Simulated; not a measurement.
Consider the redistribution: `[AlH2][CH2][InH2]` + `C[Si](O)([SiH3])S` → `C[Si](O)([AlH2])S` + `[SiH3][CH2][InH2]`.

Isolated molecules relaxed with PBE0-D4/def2-TZVP; ΔE leaves out vibrations. CBS: MP2 limit from def2 TZ/QZ plus the TZ coupled-cluster correction, frozen cores. def2 core potentials past Kr. For In outer-core shells are correlated without core-valence functions, which leaves a few kJ/mol of doubt a bond. Each species was taken in one conformer, which may not be the lowest. Close contacts that the SMILES don't draw, and that count in the energies: S···Al 2.50 Å in `C[Si](O)([AlH2])S`.

`[AlH2][CH2][InH2]`:

```xyz
9

Al   -0.729    0.091   -1.578
C    -0.615   -0.405    0.282
In    1.173    0.219    1.315
H    -1.364    1.488   -1.996
H    -0.125   -0.863   -2.697
H    -0.634   -1.495    0.384
H    -1.440    0.045    0.845
H     1.189    1.747    2.119
H     2.545   -0.828    1.327
```

`C[Si](O)([SiH3])S`:

Z-matrix (Å, degrees):
```
C
Si 1 1.864
H 1 1.093 2 110.9
H 1 1.093 2 110.1 3 -120.0
H 1 1.094 2 111.0 3 120.2
O 2 1.651 1 112.5 3 176.2
Si 2 2.338 1 113.9 3 56.5
S 2 2.149 1 104.1 3 -63.2
H 6 0.960 2 116.9 1 69.9
H 7 1.489 2 111.9 1 69.1
H 7 1.488 2 109.7 1 -170.0
H 7 1.488 2 109.3 1 -51.1
H 8 1.344 2 94.8 1 175.5
```

`C[Si](O)([AlH2])S`:

Cartesian coordinates in Å:
```
C 1.386 -0.809 1.156
Si 0.154 -0.440 -0.186
O 0.870 -0.893 -1.603
Al -2.034 0.512 0.051
S 0.034 1.897 -0.126
H 1.433 -1.887 1.331
H 2.381 -0.459 0.869
H 1.094 -0.324 2.090
H 0.283 -1.006 -2.354
H -2.858 0.748 -1.287
H -2.620 0.662 1.516
H -0.124 1.998 -1.457
```

`[SiH3][CH2][InH2]`:

Z-matrix (Å, degrees):
```
Si
C 1 1.860
H 1 1.491 2 110.4
H 1 1.490 2 113.1 3 120.7
H 1 1.491 2 110.4 3 -118.5
In 2 2.161 1 112.9 3 59.1
H 2 1.093 1 109.3 3 179.8
H 2 1.094 1 109.3 3 -61.5
H 6 1.726 2 119.1 1 -89.8
H 6 1.726 2 119.1 1 90.2
```

```json
{"species": "`[AlH2][CH2][InH2]`", "CCSD(T)/CBS(def2) energy (Eh)": "-473.44775"}
{"species": "`C[Si](O)([SiH3])S`", "CCSD(T)/CBS(def2) energy (Eh)": "-1094.06672"}
{"species": "`C[Si](O)([AlH2])S`", "CCSD(T)/CBS(def2) energy (Eh)": "-1046.38793"}
{"species": "`[SiH3][CH2][InH2]`", "CCSD(T)/CBS(def2) energy (Eh)": "-521.12346"}
```

(1) Work out ΔE.

Largest T1 diagnostic among the species: 0.013.

## Answers

(1) ΔE = (-1046.38793) + (-521.12346) − (-473.44775) − (-1094.06672) = 0.00308 Eh = +1.9 kcal/mol.

In def2-TZVPP, CCSD(T) changes the Hartree–Fock value by −4.0 kcal/mol (the triples alone add −0.8 kcal/mol) and MP2 changes it by −3.9 kcal/mol. From PBE to PBE0 (25 % exact exchange), in def2-TZVPP and without D4, ΔE moves by +0.8 kcal/mol.

Wall times of runs on species here (9 to 13 atoms): PBE0-D4/def2-TZVPP single point (4 runs), 2.6 to 4.9 s each on 2 to 4 threads; PBE0-D4/def2-TZVP relaxation (4 runs), 40 to 96 s each on 2 to 4 threads; CCSD(T)/def2-TZVPP single point (4 runs), 2.6 s to 4.6 min each on 2 to 4 threads, plus one NVIDIA H100 GPU for one of the runs; PBE0-D4/def2-TZVP vibrational analysis (3 runs), 1.8 to 3.7 min each on 2 to 4 threads. They ran on various AMD EPYC and Arm Neoverse processors (where recorded). Some hosts and some GPUs were shared, and the program was a development build.
